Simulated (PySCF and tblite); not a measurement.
Values are calculated unless marked as measured or tabulated.
2 E/Z isomers of C₃H₂F₄, numbered alike:

| isomer | SMILES | descriptors |
| --- | --- | --- |
| A | [F:1]/[CH:2]=[CH:3]/[C:4]([F:5])([F:6])[F:7] | 2=3 E |
| B | [F:1]/[CH:2]=[CH:3]\[C:4]([F:5])([F:6])[F:7] | 2=3 Z |

Protocol: conformer search, at most 6 conformers an isomer, GFN2-xTB geometries, energies PBE0/def2-SVP (IEF-PCM, dichloromethane) (D3(BJ) added where defined), weights at 298.15 K with GFN2-xTB thermal terms. Programs: PySCF with density fitting and tblite.

**Question.** Rank the isomers by free energy at 298.15 K.

**Answer.** 
```
isomer  ΔG (kcal/mol)  ΔE, lowest conformer  conformers  largest weight %  rms dipole (D)
     A            0.0                   0.0           1               100            1.44
     B            1.4                   1.3           1               100            3.39
```

**Question.** If they could interconvert freely, what would the mixture hold (chiral isomers as racemates)?

**Answer.** A 91 %, B 9 %. A racemate gains RT ln 2.

At least one structure keeps an imaginary mode at the tight-binding level.

The run behind this (9 atoms in its input) needed 46 s of wall time on one thread of Intel Xeon at 2.6 GHz, with a peak memory of 0.69 GiB. The host was shared with other jobs, which can slow a run.
